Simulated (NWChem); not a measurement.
Species: AlH2OClF2; SMILES of its parts O.[F][Al]([Cl])[F]

```xyz
7

Al     0.2394    -0.2031     0.0000
F      0.7353    -0.9368     1.4342
F      0.7353    -0.9368    -1.4342
Cl    -0.0725     1.8767     0.0000
O     -1.5149    -1.1224     0.0000
H     -1.4986    -1.7112    -0.7852
H     -1.4986    -1.7112     0.7852
```
Atoms are numbered in this order, from 1.

All runs: NWChem. Pople sets run with spherical d functions. Geometry: optimised at PBE-D3(BJ)/def2-SVP. Ions are spin-unrestricted doublets at the neutral geometry; other ion states weren't tried.

For level PBE/6-31G*:

- vertical ionisation energy, ΔSCF (eV) = 11.03
- −ε(HOMO) (eV) = 7.39

Problem. Estimate the same quantities for level B3LYP/6-31G*.

Solution. The vertical ionisation energy, ΔSCF (eV) is 11.53. The −ε(HOMO) (eV) is 8.57.
